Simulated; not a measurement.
Pa XLI, 51 electrons, occupied as [Kr] 4d10 4f5.

Method: scalar-relativistic Kohn-Sham, r2SCAN, spin-polarised, spherical densities, finite nucleus; open shells are filled with parallel spins first (spin-orbit coupling, left out, can overturn this in heavy ions); meta-GGA in the generalised Kohn-Sham scheme; Fermi nuclear charge, rms radius 5.6995 fm; computed with a radial shooting solver on a logarithmic mesh with Libxc functionals.

Energy parts (eV):
part                       energy
total                  -714597.56
kinetic                 839724.33
electron-nucleus      -1722168.39
Hartree                 178681.95
exchange-correlation    -10835.45

Orbitals (lengths in bohr, moments of r in powers of bohr; <r^-3> diverges for s and p1/2):
[
 {"orbital": "1s up", "occ.": "1", "eigenvalue (eV)": "-114624.5", "<r^4>": "2.079e-07", "<r^-3>": "-"},
 {"orbital": "1s down", "occ.": "1", "eigenvalue (eV)": "-114624.5", "<r^4>": "2.079e-07", "<r^-3>": "-"},
 {"orbital": "2s up", "occ.": "1", "eigenvalue (eV)": "-22682.23", "<r^4>": "0.00002860", "<r^-3>": "-"},
 {"orbital": "2s down", "occ.": "1", "eigenvalue (eV)": "-22682.06", "<r^4>": "0.00002859", "<r^-3>": "-"},
 {"orbital": "2p up", "occ.": "3", "eigenvalue (eV)": "-19187.72", "<r^4>": "0.00002575", "<r^-3>": "45380"},
 {"orbital": "2p down", "occ.": "3", "eigenvalue (eV)": "-19187.51", "<r^4>": "0.00002574", "<r^-3>": "45380"},
 {"orbital": "3s up", "occ.": "1", "eigenvalue (eV)": "-6900.813", "<r^4>": "0.0009893", "<r^-3>": "-"},
 {"orbital": "3s down", "occ.": "1", "eigenvalue (eV)": "-6890.085", "<r^4>": "0.0009852", "<r^-3>": "-"},
 {"orbital": "3p up", "occ.": "3", "eigenvalue (eV)": "-5921.753", "<r^4>": "0.001162", "<r^-3>": "11090"},
 {"orbital": "3p down", "occ.": "3", "eigenvalue (eV)": "-5910.467", "<r^4>": "0.001156", "<r^-3>": "11130"},
 {"orbital": "3d up", "occ.": "5", "eigenvalue (eV)": "-5060.454", "<r^4>": "0.0008895", "<r^-3>": "1240"},
 {"orbital": "3d down", "occ.": "5", "eigenvalue (eV)": "-5051.800", "<r^4>": "0.0008833", "<r^-3>": "1245"},
 {"orbital": "4s up", "occ.": "1", "eigenvalue (eV)": "-2811.255", "<r^4>": "0.01699", "<r^-3>": "-"},
 {"orbital": "4s down", "occ.": "1", "eigenvalue (eV)": "-2796.971", "<r^4>": "0.01712", "<r^-3>": "-"},
 {"orbital": "4p up", "occ.": "3", "eigenvalue (eV)": "-2470.582", "<r^4>": "0.02179", "<r^-3>": "3292"},
 {"orbital": "4p down", "occ.": "3", "eigenvalue (eV)": "-2457.431", "<r^4>": "0.02197", "<r^-3>": "3264"},
 {"orbital": "4d up", "occ.": "5", "eigenvalue (eV)": "-2132.582", "<r^4>": "0.02412", "<r^-3>": "353.3"},
 {"orbital": "4d down", "occ.": "5", "eigenvalue (eV)": "-2119.082", "<r^4>": "0.02438", "<r^-3>": "349.9"},
 {"orbital": "4f up", "occ.": "5", "eigenvalue (eV)": "-1799.044", "<r^4>": "0.02009", "<r^-3>": "85.13"},
 {"orbital": "4f down", "occ.": "0", "eigenvalue (eV)": "-1782.586", "<r^4>": "0.02045", "<r^-3>": "84.73"}
]

The highest occupied level is 4f up at -1799.0 eV. For comparison, the ionisation energy in NIST's Atomic Spectra Database is 1830 eV (theoretical). In exact Kohn-Sham theory the highest level is minus the ionisation energy, but local and semilocal functionals leave it too shallow, through self-interaction and a potential that decays too fast; potentials with the right tail come closer. The density falls to 0.001 e/bohr^3 at r = 0.98 bohr. The spin density at the nucleus is -70.7 e/bohr^3 (1s 0.2, 2s -16.8, 3s -263.8, 4s 209.7). The electron density at the nucleus is 6.287e+06 e/bohr^3 (large components only).

Run time: the calculation behind this took 0.18 s of wall time on one thread (processor not recorded).
